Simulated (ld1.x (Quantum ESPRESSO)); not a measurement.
# What one change does to a pseudopotential (Po (Z = 84), TM)

ld1.x (Quantum ESPRESSO) 7.5 input, shortened:

```
&input
   title='Po', zed=84., rel=1, dft='PZ', iswitch=3,
   config='[Xe] 4f14 5d10 6s2 6p3 6d-2'
 /
 &inputp
   pseudotype=2, tm=.true., lloc=-1, rcloc=1.20,
   nlcc=.true., new_core_ps=.true.
 /
3
6S  1  0   2.00   0.00  1.55  1.55  0.0
6P  2  1   3.00   0.00  2.10  2.10  0.0
6D  3  2  -2.00  -0.10  1.65  1.65  0.0
 &test
   configts(1)='6s2 6p3'
 /
```

All-electron outer shells of the reference configuration (LDA (PZ), scalar-relativistic, ld1.x):

```
shell  level (eV)  outermost node (bohr)  outermost maximum (bohr)
   6s      -25.31                   0.96                      1.77
   6p      -13.22                   1.10                      2.24
```

Change: all radii but the core radius scaled by about 0.85 (s 1.32, p 1.80, d 1.40 bohr); local potential all-electron potential smoothed inside 1.02 bohr (lloc = -1).

Cutoffs: the cutoffs (Ry, on a coarse ladder) from which the occupation-weighted sum of valence levels, in a spherical-Bessel basis at the reference potential, stays within 10 and 1 mRy of its value at 400 Ry; they do not see the model core or the augmentation charge, which bear on the density cutoff. Errors are all-electron minus pseudo energies relative to the spin-unpolarised reference configuration.

Task: Predict the effect on cutoff, ghosts and configuration errors.

Result: The potential gets harder (40 Ry and 100 Ry → 140 Ry and 230 Ry); both files keep a bound ghost (d, p, s); the number of tests that count goes from 9 to 8; of the 8 tests that both files solve, the error grows in 6 and shrinks in 2 by more than 15 % and 0.3 meV (median size 9.0 → 8.6 meV). A smaller radius makes the pseudo-wave follow the all-electron one further in, where it bends more sharply, so more plane waves are needed.

| quantity | base | changed |
| --- | --- | --- |
| cutoff, loose | 40 Ry | 140 Ry |
| cutoff, tight | 100 Ry | 230 Ry |
| loose cutoff by channel (10 mRy a level) | s 30 Ry, p 8 Ry | s 120 Ry, p 30 Ry |
| bound ghosts | s, p, d | s, p, d |
| tests counted (converged, no solver errors) | 9 of 9 | 8 of 9 |
| error for 6s2 6p4, meV [ΔE -9.43 eV] | +0.7 | +4.0 |
| error for 6s2 6p2, meV [ΔE 17.28 eV] | -21 | -12 |
| error for 6s2 6p1, meV [ΔE 43.16 eV] | -98 | -48 |
| error for 6s0 6p6, meV [ΔE 14.04 eV] | -93 | -209 |
| error for 6s1 6p5, meV [ΔE 2.13 eV] | -16 | -36 |
| error for 6s2 6p4.3, meV [ΔE -10.87 eV] | 0.0 | +4.9 |
| error for 6s2 6p3 (spin-polarised), meV [ΔE -1.21 eV] | -0.7 | -1.2 |
| error for 6s2 6p4 (spin-polarised), meV [ΔE -9.87 eV] | +1.6 | +4.4 |

Changed file: Tests not counted: 6s2 6p0 (solver errors, printed error -26.0 eV). A true bound ghost makes a file unfit for plane-wave use even where its test errors are small: the radial tests pick states by their node count and pass the ghost by. Where a test does run into it, the solver fails or the error is huge.

Of two timed runs behind this, the shorter took 2.4 s of wall time and the longer 2.7 s, on one thread (processor not recorded).
